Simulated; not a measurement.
Results of a calculation; reference values are marked as such.
The roentgenium ion Rg7+, configuration [Hg] 5f14 6p(1/2: 2, 3/2: 3) 6d(3/2: 4, 5/2: 1) (not the ground configuration).

Code: a radial shooting solver on a logarithmic mesh with Libxc functionals. Model: Dirac Kohn-Sham, PBE, spin-unpolarised, spherical densities, finite nucleus; Fermi nuclear charge, rms radius 6.05 fm (estimated from 0.836 A^(1/3) + 0.57 fm).

Energy parts (eV):
| part | energy |
|---|---|
| total | -1256736.33 |
| kinetic | 1775395.25 |
| electron-nucleus | -3453356.69 |
| Hartree | 439912.98 |
| exchange-correlation | -18687.87 |

Orbitals (lengths in bohr, moments of r in powers of bohr):
| orbital | occ. | eigenvalue (eV) | <r> |
|---|---|---|---|
| 1s1/2 | 2 | -186811.2 | 0.009997 |
| 2s1/2 | 2 | -37853.72 | 0.04099 |
| 2p1/2 | 2 | -36893.20 | 0.03187 |
| 2p3/2 | 4 | -26594.18 | 0.04508 |
| 3s1/2 | 2 | -10177.97 | 0.1085 |
| 3p1/2 | 2 | -9702.397 | 0.1003 |
| 3p3/2 | 4 | -7218.640 | 0.1239 |
| 3d3/2 | 4 | -6465.871 | 0.1056 |
| 3d5/2 | 6 | -6036.371 | 0.1120 |
| 4s1/2 | 2 | -2953.650 | 0.2330 |
| 4p1/2 | 2 | -2720.380 | 0.2284 |
| 4p3/2 | 4 | -2015.797 | 0.2715 |
| 4d3/2 | 4 | -1650.927 | 0.2630 |
| 4d5/2 | 6 | -1535.954 | 0.2745 |
| 4f5/2 | 6 | -1056.801 | 0.2539 |
| 4f7/2 | 8 | -1023.120 | 0.2593 |
| 5s1/2 | 2 | -824.6324 | 0.4621 |
| 5p1/2 | 2 | -720.7912 | 0.4698 |
| 5p3/2 | 4 | -520.8760 | 0.5549 |
| 5d3/2 | 4 | -369.0828 | 0.5882 |
| 5d5/2 | 6 | -340.5792 | 0.6139 |
| 5f5/2 | 6 | -162.4161 | 0.7164 |
| 5f7/2 | 8 | -156.5079 | 0.7329 |
| 6s1/2 | 2 | -220.5505 | 0.9442 |
| 6p1/2 | 2 | -183.2473 | 1.004 |
| 6p3/2 | 3 | -140.5324 | 1.206 |
| 6d3/2 | 4 | -94.9835 | 1.440 |
| 6d5/2 | 1 | -90.5443 | 1.503 |

The highest occupied level is 6d5/2 at -90.544 eV. The density falls to 0.001 e/bohr^3 at r = 2.95 bohr. Summed over all electrons, <r^2> = 38.71 bohr^2, which gives a Langevin (diamagnetic) susceptibility term of -30.7 x 10^-6 cm^3/mol.

Run time: the calculation behind this took 0.22 s of wall time on one thread (processor not recorded).
